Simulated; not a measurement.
Reactions of `[CH3][AlH][SiH2][SbH2]`.

Gas-phase electronic energies from the program, PBE0-D4/def2-TZVP geometries. CCSD(T)/CBS adds triple-zeta CCSD(T) − MP2 to the extrapolated MP2 energy (def2 sets, frozen cores). This one scheme is used for every species. DFT in def2-TZVPP. Elements past krypton have def2 core potentials. For I, Sb, Se, Te outer-core shells are correlated without core-valence functions, which leaves a few kJ/mol of doubt a bond. Scalar relativity is left out up to krypton. Each species was taken in one conformer, which may not be the lowest. Close contacts that the SMILES don't draw, and that count in the energies: H···Al 1.98 Å in `[CH3][AlH][SiH2]S[SiH3]`.

| reaction | CCSD(T)/CBS(def2) (kcal/mol) |
| --- | --- |
| `[CH3][AlH][SiH2][SbH2]` + `OBS[SiH3]` → `[CH3][AlH][SiH2]S[SiH3]` + `O[BH][SbH2]` | 11.1 |
| `[CH3][AlH][SiH2][SbH2]` + H₂Se → `[CH3][AlH][SiH2][SeH]` + `[SbH3]` | -0.2 |
| `[CH3][AlH][SiH2][SbH2]` → `C[SiH]([AlH2])[SbH2]` | 2.0 |
| `[CH3][AlH][SiH2][SbH2]` + `CB(F)F` → `FB(F)[CH2][SbH2]` + `[CH3][AlH][SiH3]` | 17.3 |
| `[CH3][AlH][SiH2][SbH2]` + HI → `[CH3][AlH][I]` + `[SiH3][SbH2]` | -32.5 |
| `[CH3][AlH][SiH2][SbH2]` + `ClCI` → `[CH3][AlH][I]` + `ClC[SiH2][SbH2]` | ? |
| `[CH3][AlH][SiH2][SbH2]` + `C#COCCS` → `C#CO[CH2][AlH][CH3]` + `SC[SiH2][SbH2]` | ? |
| `[CH3][AlH][SiH2][SbH2]` + `CCCF` → `CC[CH2][SbH2]` + `[CH3][AlH][SiH2]F` | -26.0 |
| `[CH3][AlH][SiH2][SbH2]` + H₂Te → `[SbH2][TeH]` + `[CH3][AlH][SiH3]` | ? |
| `[CH3][AlH][SiH2][SbH2]` + H–F → `F[SiH2][SbH2]` + `[CH3][AlH2]` | -20.2 |

Fill in the missing values. (Estimate.)

Computed: `[CH3][AlH][SiH2][SbH2]` + `ClCI` → `[CH3][AlH][I]` + `ClC[SiH2][SbH2]`: -43.8 kcal/mol; `[CH3][AlH][SiH2][SbH2]` + `C#COCCS` → `C#CO[CH2][AlH][CH3]` + `SC[SiH2][SbH2]`: -2.3 kcal/mol; `[CH3][AlH][SiH2][SbH2]` + H₂Te → `[SbH2][TeH]` + `[CH3][AlH][SiH3]`: -4.8 kcal/mol.

Largest T1 diagnostic: 0.015, for `O[BH][SbH2]`.

Wall-clock times of runs on species here (2 to 14 atoms): PBE0-D4/def2-TZVPP single point (27 runs), 0.15 to 5 s each; PBE0-D4/def2-TZVP relaxation (27 runs), 0.76 s to 3.3 min each; CCSD(T)/def2-TZVPP single point (27 runs), 0.25 s to 17 min each; PBE0-D4/def2-TZVP vibrational analysis (22 runs), 1.2 s to 4 min each. They ran on 2 to 4 threads of various AMD EPYC, Arm Neoverse and Intel Xeon processors (where recorded). Some hosts were shared with other jobs. The program was a development build.
